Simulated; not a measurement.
Program: an electronic-structure code. Geometries: PBE0-D4/def2-TZVP. ΔE: electronic, gas phase. CCSD(T)/CBS adds triple-zeta CCSD(T) − MP2 to the extrapolated MP2 energy (def2 sets, frozen cores). For Br outer-core shells are correlated without core-valence functions, which leaves a few kJ/mol of doubt a bond. Scalar relativity is left out up to krypton. One conformer a species, not always the lowest.

Reaction (substitution at a C–O bond): `COC(=N)Cl` + `OB(O)Br` → `COB(O)Br` + `N=C(O)Cl`

| species | MP2/CBS(def2) energy (Eh) |
| --- | --- |
| `COC(=N)Cl` | -668.05770 |
| `OB(O)Br` | -2749.77523 |
| `COB(O)Br` | -2788.99706 |
| `N=C(O)Cl` | -628.83916 |

Problem. Work out ΔE.

Solution. ΔE = (-2788.99706) + (-628.83916) − (-668.05770) − (-2749.77523) = -0.00329 Eh = -2.1 kcal/mol. CCSD(T)/CBS gives -2.1 kcal/mol.

Problem. What do rigid-rotor, harmonic-oscillator terms from PBE0-D4/def2-TZVP frequencies (298.15 K, 1 bar) make of the CCSD(T)/CBS value? (An estimate is asked.)

Solution. Computed: ΔZPE = +0.1 kcal/mol, ΔH = -1.7 kcal/mol, ΔS = 10 J/(mol·K), ΔG = -2.4 kcal/mol.

Largest T1 diagnostic among the species: 0.013.

Leaving LDA and LC-ωPBE aside and taking each functional with its dispersion term where it has one, the values, not all of them listed here, spread over 0.7 kcal/mol, from BLYP-D4 to PBE-QIDH.

Wall-clock times of runs on species here (6 to 9 atoms): PBE0-D4/def2-TZVP relaxation (4 runs), 8 to 95 s each; PBE0-D4/def2-TZVP vibrational analysis (4 runs), 32 s to 3.1 min each. They ran on 2 to 4 threads of Arm Neoverse V1 (where recorded). Some hosts were shared, so the times are rough. The program was a development build.
